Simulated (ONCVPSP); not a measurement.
# californium (Cf): variants of one ONCV potential

Base potential:

californium, optimised norm-conserving Vanderbilt (ONCV), made with ONCVPSP 4.0.1 (LDA (Perdew-Zunger), scalar-relativistic). Core [Xe] 4f14, reference 5d10 5f10 6s2 6p6 7s1.75 7p0.25. Waves: 6s+7s: rc 1.90 bohr, ncon 4, nbas 7, qcut 4.7 1/bohr, 2 projectors; 6p+7p: rc 2.90 bohr, ncon 3, nbas 6, qcut 3.8 1/bohr, 2 projectors; 5d: rc 0.90 bohr, ncon 4, nbas 8, qcut 10 1/bohr, 2 projectors, debl 2.4 Ha; 5f: rc 0.95 bohr, ncon 4, nbas 9, qcut 12.7 1/bohr, 1 projector. Local part: polynomial inside 0.80 bohr (lpopt 4, dvloc0 0 Ha). Core correction: Teter function fitted to the true core (icmod 2), fcfact 0.35.

In the d channel the program set the typed energies aside and used -4.665, 0.250 Ha.

Cutoffs, loose and tight: the cutoffs (Ha) at which the residual kinetic energy of the hardest occupied pseudo-wave falls to 1 and 0.1 mHa per electron. They do not see the model core or the augmentation charge, which bear on the density cutoff. Test errors are all-electron minus pseudo excitation energies from the reference, over the configurations 5d10 5f10 6s2 6p6 7s2 7p0; 5d10 5f10 6s2 6p6 7s1 7p0; 5d10 5f10 6s2 6p6 7s0 7p0; 5d9 5f10 6s2 6p6 7s2 7p0. A dash means not determined; rows that change the core or the reference have their own tests. The largest error is taken over the tests solved by every variant that gives reliable tests at all: 5d10 5f10 6s2 6p6 7s1 7p0; 5d10 5f10 6s2 6p6 7s2 7p0; 5d9 5f10 6s2 6p6 7s2 7p0.

A true bound ghost makes a file unfit for plane-wave use even where its test errors are small: the radial tests pick states by their node count and pass the ghost by.

```tsv
change	outcome	cutoff, loose	cutoff, tight	bound ghosts	GHOST(+) flags above zero	largest test error (meV)
base	generated, projector energies reset by the program	80 Ha	308 Ha	s, p	none	-187
s: rc 1.34	generated, projector energies reset by the program	80 Ha	308 Ha	s, p	none	-242
s: rc 1.44	generated, projector energies reset by the program	80 Ha	308 Ha	s, p	none	-237
s: rc 1.62	generated, projector energies reset by the program	80 Ha	308 Ha	s, p	none	-220
s: rc 1.76	generated, projector energies reset by the program	80 Ha	308 Ha	s, p	none	-204
s: rc 1.94	generated, projector energies reset by the program	80 Ha	308 Ha	s, p	none	-184
s: rc 2.1	generated, projector energies reset by the program	80 Ha	308 Ha	s, p	none	-167
s: rc 2.26	generated, projector energies reset by the program	80 Ha	308 Ha	s, p	none	-154
s: rc 2.4	generated, projector energies reset by the program	80 Ha	308 Ha	s, p	none	-144
s: rc 2.62	generated, projector energies reset by the program	80 Ha	308 Ha	s, p	none	-133
s: rc 2.76	generated, projector energies reset by the program	80 Ha	308 Ha	s, p	none	-126
```

Reading the sweep of the s radius (base included, trends over the rows without a ghost): Bound ghosts are found at 1.34, 1.44, 1.62, 1.76, 1.9, 1.94, 2.1, 2.26, 2.4, 2.62, 2.76 bohr. Every judged row has one, so this setting neither creates nor removes them.

Time and hardware: 11 timed runs behind this needed 6.8 to 7.4 s of wall time each (median 7.2 s), on one thread (processor not recorded).
